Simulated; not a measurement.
The numbers below are computed, except where a source is named.
Correlation energies from several functionals, in hartree. Species: Yb+ [Xe] 4f14 6s1; Cr+ [Ar] 3d5; Zr4+ [Kr]; Xe3+ [Kr] 4d10 5s2 5p3. Code: a radial shooting solver on a logarithmic mesh with Libxc functionals. Model: non-relativistic Kohn-Sham, PBE, spin-polarised, spherical densities, point nucleus. Every spin shell is full or empty, so the densities are truly spherical. Functionals are evaluated on that one density, not self-consistently.

| functional | Yb+ | Cr+ | Zr4+ | Xe3+ |
|---|---|---|---|---|
| PW92 | -7.0709 | -1.9208 | -3.4742 | -5.0070 |
| PBE | -4.1043 | -0.97730 | -1.8551 | -2.7869 |
| PBEsol | -4.6075 | -1.1263 | -2.1174 | -3.1530 |
| LYP | -3.7084 | -1.0069 | -1.8258 | -2.6258 |
| P86 | -4.6211 | -1.1054 | -2.1141 | -3.1622 |
| PW91 | -4.4114 | -1.0667 | -2.0184 | -3.0163 |
| AM05 | -6.6431 | -1.7608 | -3.2179 | -4.6734 |
| OP (B88) | -3.6266 | -0.96900 | -1.7764 | -2.5475 |
| TPSS | -4.1023 | -0.97965 | -1.8585 | -2.7874 |
| revTPSS | -4.1391 | -0.99751 | -1.8825 | -2.8184 |
| SCAN | -4.1686 | -0.97943 | -1.8430 | -2.7831 |
| Tao-Mo | -4.0067 | -0.91956 | -1.7780 | -2.6954 |

Time and hardware: 4 timed runs behind this took 0.23 to 0.32 s of wall time each, on one thread (processor not recorded).
